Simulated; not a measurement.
`C=CN[SiH2]C` + `CC(F)Cl` → `C[SiH2]C(F)Cl` + `C=CNC`  (formal exchange of groups at the Si–N bond)

Isolated molecules relaxed with PBE0-D4/def2-TZVP; ΔE leaves out vibrations. CCSD(T)/CBS is the MP2 limit (def2-TZVPP, def2-QZVPP) plus CCSD(T) − MP2 in def2-TZVPP, frozen cores. DFT in def2-TZVPP. B3LYP here is the variant with VWN-RPA as its local correlation; programs differ in this. Each species was taken in one conformer, which may not be the lowest.

| level | ΔE (kcal/mol) | difference from CCSD(T)/CBS |
| --- | --- | --- |
| B3LYP-D4 | 27.7 | -1.6 |
| ωB97M-V | 28.5 | -0.8 |
| PBE | 25.9 | -3.4 |
| MP2/def2-TZVPP | 30.5 | 1.2 |
| CCSD(T)/def2-TZVPP | 29.3 | 0.0 |
| HF/def2-QZVPP | 31.5 | 2.2 |
| MP2/def2-QZVPP | 30.6 | 1.3 |
| SCS-MP2/def2-QZVPP | 30.2 | 0.9 |
| HF/CBS(def2) | 31.5 | 2.2 |
| CCSD/CBS(def2) | 29.7 | 0.4 |
| CCSD(T)/CBS | 29.3 | 0 |

Largest T1 diagnostic among the species: 0.011.

From PBE to PBE0 (25 % exact exchange), in def2-TZVPP and without D4, ΔE moves by +1.8 kcal/mol. In def2-TZVPP, CCSD(T) changes the Hartree–Fock value by −2.0 kcal/mol (the triples alone add −0.4 kcal/mol) and MP2 changes it by −0.9 kcal/mol.

CCSD(T)/CBS has its own doubt, a few kJ/mol and more with outer-core shells, so smaller differences from it don't rank the levels.

Wall times of runs on species here (8 to 14 atoms): PBE0-D4/def2-TZVPP single point (4 runs), 2.1 to 2.8 s each on 2 to 4 threads, plus one NVIDIA H100 GPU for one of the runs; PBE0-D4/def2-TZVP vibrational analysis (2 runs), 86 s to 2.2 min each on 2 threads. They ran on AMD EPYC 7R13 or Arm Neoverse V2 (where recorded). Some hosts and some GPUs were shared with other jobs. The program was a development build.
